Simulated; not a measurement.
`C[B](Cl)[InH2]` + BH₃ → `BB(C)Cl` + `[InH3]` at 400 K and 1 bar (formal exchange of groups at a B–In bond).

Calculated with an electronic-structure code (gas phase, PBE0-D4/def2-TZVP geometries, no zero-point term in ΔE). CBS: MP2 limit from def2 TZ/QZ plus the TZ coupled-cluster correction, frozen cores. This one scheme is used for every species. def2 core potentials past Kr. For In outer-core shells are correlated without core-valence functions, which leaves a few kJ/mol of doubt a bond.

```json
{"species": "`C[B](Cl)[InH2]`", "CCSD(T)/CBS energy (Eh)": "-715.45322", "H − E (kJ/mol)": "172.0", "S (J/(mol·K))": "401.9"}
{"species": "BH₃", "CCSD(T)/CBS energy (Eh)": "-26.55200", "H − E (kJ/mol)": "82.6", "S (J/(mol·K))": "199.4"}
{"species": "`BB(C)Cl`", "CCSD(T)/CBS energy (Eh)": "-550.43734", "H − E (kJ/mol)": "189.7", "S (J/(mol·K))": "353.9"}
{"species": "`[InH3]`", "CCSD(T)/CBS energy (Eh)": "-191.56739", "H − E (kJ/mol)": "59.8", "S (J/(mol·K))": "243.4"}
```

H − E and S are ideal-gas, rigid-rotor, harmonic terms from PBE0-D4/def2-TZVP, for one conformer and one mirror image of each species. 1 Eh = 2625.50 kJ/mol, R = 8.31446 J/(mol·K).

Problem. By hand: ΔE, ΔH, ΔS and ΔG.

Solution. ΔE = (-550.43734) + (-191.56739) − (-715.45322) − (-26.55200) = 0.00049 Eh = 1.3 kJ/mol. Δ(H − E) = 189.7 + 59.8 − 172.0 − 82.6 = -5.1, so ΔH = -3.8 kJ/mol. ΔS = 353.9 + 243.4 − 401.9 − 199.4 = -4.0 J/(mol·K). ΔG = -3.8 − 400 × (-4.0)/1000 = -2.2 kJ/mol.

Problem. By hand: the equilibrium constant, and the temperature at which ΔG would vanish if ΔH and ΔS stayed fixed.

Solution. log₁₀ K = −ΔG/(RT ln 10) = 0.3. ΔG = 0 at ΔH/ΔS = 950 K, though so small a ΔH makes that figure unsure.

TΔS isn't small against ΔH here. The sign of ΔG lies within the doubt. A doubt of 5 kJ/mol in ΔE shifts log₁₀ K by 0.7 here. Other conformers and mirror images would add mixing entropy, several J/(mol·K) or more a flexible species. These are equilibria of isolated gas molecules and say nothing of rates. Largest T1 diagnostic: 0.014 (customary marks: 0.02 for closed shells, 0.045 for open ones).

Wall-clock times of runs on species here (4 to 9 atoms): PBE0-D4/def2-TZVP relaxation (4 runs), 2 to 60 s each on 2 threads, plus one NVIDIA H100 GPU for one of the runs; PBE0-D4/def2-TZVP vibrational analysis (4 runs), 3.5 s to 2.2 min each on 2 threads, plus one NVIDIA H100 GPU for one of the runs. They ran on AMD EPYC 7R13 or Arm Neoverse V1 (where recorded). Some hosts and some GPUs were shared, so the times are rough. The program was a development build.
